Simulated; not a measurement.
Values are calculated unless marked as measured or tabulated.
Ac LII, configuration [Kr] 4d2 (the NIST ground configuration). Code: a radial shooting solver on a logarithmic mesh with Libxc functionals. Model: non-relativistic Kohn-Sham, TPSS, spin-polarised, spherical densities, point nucleus; open shells are filled with parallel spins first (spin-orbit coupling, left out, can overturn this in heavy ions); meta-GGA in the generalised Kohn-Sham scheme; relativity is left out, which matters for an element this heavy.

Unscreened Slater integrals over Kohn-Sham orbitals (hartree). They are taken over the spin-up orbitals.

\begin{tabular}{lr}
integral & value \\ \hline
F0(4d,4d) & 2.7765 \\
F2(4d,4d) & 1.4180 \\
F4(4d,4d) & 0.96925 \\
F0(4d,4p) & 2.7113 \\
F2(4d,4p) & 1.3848 \\
G1(4d,4p) & 1.6627 \\
G3(4d,4p) & 1.0823 \\
F0(4d,4s) & 2.6892 \\
G2(4d,4s) & 1.2616 \\
F0(4d,3d) & 3.5358 \\
F2(4d,3d) & 1.0781 \\
F4(4d,3d) & 0.54699 \\
G0(4d,3d) & 0.33353 \\
G2(4d,3d) & 0.43358 \\
G4(4d,3d) & 0.34518 \\
F0(4p,4p) & 2.6613 \\
F2(4p,4p) & 1.3885 \\
F0(4p,4s) & 2.6409 \\
G1(4p,4s) & 1.7711 \\
F0(4p,3d) & 3.3799 \\
F2(4p,3d) & 0.96583 \\
G1(4p,3d) & 0.31058 \\
G3(4p,3d) & 0.31427 \\
F0(4s,4s) & 2.6231 \\
F0(4s,3d) & 3.3222 \\
G2(4s,3d) & 0.29266 \\
F0(3d,3d) & 6.2971 \\
F2(3d,3d) & 3.2507 \\
F4(3d,3d) & 2.1015 \\
\end{tabular}

Derived for the open shells (J is the average intra-shell exchange parameter used in DFT+U). 4d: Racah B = F2/49 - 5 F4/441 = 0.01795 hartree, C = 35 F4/441 = 0.07692 hartree, C/B = 4.29, F4/F2 = 0.684, J = (F2 + F4)/14 = 0.1705 hartree.

The run behind this took 0.14 s of wall time on one thread (processor not recorded).
